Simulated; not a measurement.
Exchange energies: the exact (Fock) value of the Kohn-Sham orbitals and density-functional approximations, in hartree. Species: Ra2+ [Rn]; Hs+ [Rn] 5f14 6d5 7s2; Kr [Kr]; Hg [Hg]; Mt4+ [Rn] 5f14 6d5. All-electron calculation, non-relativistic Kohn-Sham, exchange-only LDA, spin-polarised, spherical densities, point nucleus. Program: a radial shooting solver on a logarithmic mesh with Libxc functionals. Every spin shell is full or empty, so the densities are truly spherical. Functionals are evaluated on that one density, not self-consistently.

functional,Ra2+,Hs+,Kr,Hg,Mt4+
exact,-400.936,-560.906,-93.6237,-344.861,-568.525
LDA,-386.16,-542.30,-88.479,-331.88,-549.63
PBE,-399.42,-559.04,-93.262,-343.80,-566.53
revPBE,-399.73,-559.41,-93.432,-344.09,-566.91
RPBE,-399.85,-559.55,-93.497,-344.20,-567.06
PW91,-400.94,-561.07,-93.670,-345.14,-568.58
WC,-398.38,-557.81,-92.748,-342.84,-565.30
SOGGA,-393.81,-551.94,-91.273,-338.76,-559.37
G96,-402.66,-563.55,-93.956,-346.58,-571.13
EV93,-398.59,-557.62,-93.614,-343.20,-565.12
r2SCAN,-400.00,-559.48,-93.627,-344.32,-567.02
TASK,-393.80,-551.82,-91.375,-338.65,-559.37
MVS,-401.04,-560.98,-93.685,-345.17,-568.60

Timing: 5 timed runs behind this took 0.25 to 0.49 s of wall time each (median 0.42 s), on one thread (processor not recorded).
